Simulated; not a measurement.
Reactions of CH$_{9}$BN$_{2}$Si (`BN[SiH2]NC`).

Calculated with an electronic-structure code (gas phase, PBE0-D4/def2-TZVP geometries, no zero-point term in ΔE). CCSD(T)/CBS adds triple-zeta CCSD(T) − MP2 to the extrapolated MP2 energy (def2 sets, frozen cores). This one scheme is used for every species. DFT in def2-TZVPP. For Ga outer-core shells are correlated without core-valence functions, which leaves a few kJ/mol of doubt a bond. Scalar relativity is left out up to krypton. Each species was taken in one conformer, which may not be the lowest.

| reaction | PBE-D4 (kJ/mol) | HF/CBS(def2) (kJ/mol) | PBE0-D4 (kJ/mol) |
| --- | --- | --- | --- |
| `BN[SiH2]NC` + H–F → `BN[SiH2]F` + CH₃NH₂ | -77 | -107 | -78 |
| `BN[SiH2]NC` + `[GaH3]` → `CN[SiH2][GaH2]` + `BN` | 27 | 63 | 34 |
| `BN[SiH2]NC` + H₂O → `CN[SiH2]O` + `BN` | -51 | -59 | -49 |
| `BN[SiH2]NC` → `BN[SiH3]` + `C=N` | 188 | 164 | 202 |
| `BN[SiH2]NC` + NH₃ → `CN[SiH2]N` + `BN` | -6 | -8 | -6 |
| `BN[SiH2]NC` → `NBC(N)[SiH3]` | 93 | 137 | 100 |
| `BN[SiH2]NC` + HCl → `BN[SiH2]Cl` + CH₃NH₂ | -42 | -49 | -43 |
| `BN[SiH2]NC` + `NC(=O)S` → `BNC(=O)S` + `CN[SiH2]N` | 17 | 14 | 17 |
| `BN[SiH2]NC` + CH₃OH → `BN[SiH2]OC` + CH₃NH₂ | -34 | -51 | -35 |
| `BN[SiH2]NC` + H₂ → `BN[SiH3]` + CH₃NH₂ | 45 | 26 | 43 |

(1) Give the CCSD(T)/CBS values in the same order. (An estimate is asked.)

Largest T1 diagnostic: 0.016, for `BNC(=O)S`.

Results:

(1) Computed: -82, 45, -47, 188, -2, 113, -40, 14, -39, 47 kJ/mol.

Wall times of runs on species here (2 to 14 atoms): PBE0-D4/def2-TZVPP single point (21 runs), 0.05 to 4.7 s each on 2 to 4 threads; PBE0-D4/def2-TZVP vibrational analysis (18 runs), 0.15 s to 2.4 min each on 2 to 4 threads, plus one NVIDIA H100 GPU for one of the runs. They ran on various AMD EPYC, Arm Neoverse and Intel Xeon processors (where recorded). Some hosts and some GPUs were shared, and the program was a development build.
